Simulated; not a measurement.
The numbers below are computed, except where a source is named.
Trend from Be+ to Ra+: ionisation energy by Delta-SCF between NIST ground configurations, and size. Level of theory: Dirac Kohn-Sham, LDA (Slater exchange, Perdew-Wang correlation), spin-unpolarised, spherical densities, finite nucleus; Fermi nuclear charge, rms radius of each element as measured or else 0.836 A^(1/3) + 0.57 fm (a radial shooting solver on a logarithmic mesh with Libxc functionals).

species  configuration  IE (eV)  NIST (eV)  kind   -e(HOMO) (eV)  r at 0.001 e/bohr^3 (bohr)
Be+           [He] 2s1   17.773     18.211  exp.  13.640 (2s1/2)                        3.47
Mg+           [Ne] 3s1   15.043     15.035  exp.  11.521 (3s1/2)                        3.80
Ca+           [Ar] 4s1   11.946     11.872  exp.   9.169 (4s1/2)                        4.29
Sr+           [Kr] 5s1   11.176     11.030  exp.   8.581 (5s1/2)                        4.46
Ba+           [Xe] 6s1   10.163     10.004  exp.   7.818 (6s1/2)                        4.71
Ra+           [Rn] 7s1   10.329     10.147  exp.   7.938 (7s1/2)                        4.78

Reference values: NIST Atomic Spectra Database (exp. = measured, semi-emp. = semi-empirical, theory = theoretical value adopted there). Spin polarisation and multiplet splitting are left out, so open shells lie too high by an amount that depends on their filling.

Beside tabulated values, note that spin-unpolarised runs miss the spin-polarisation part of the exchange energy of open shells.

Timing: 12 timed runs behind this took 0.03 to 0.23 s of wall time each (median 0.1 s), on one thread (processor not recorded).
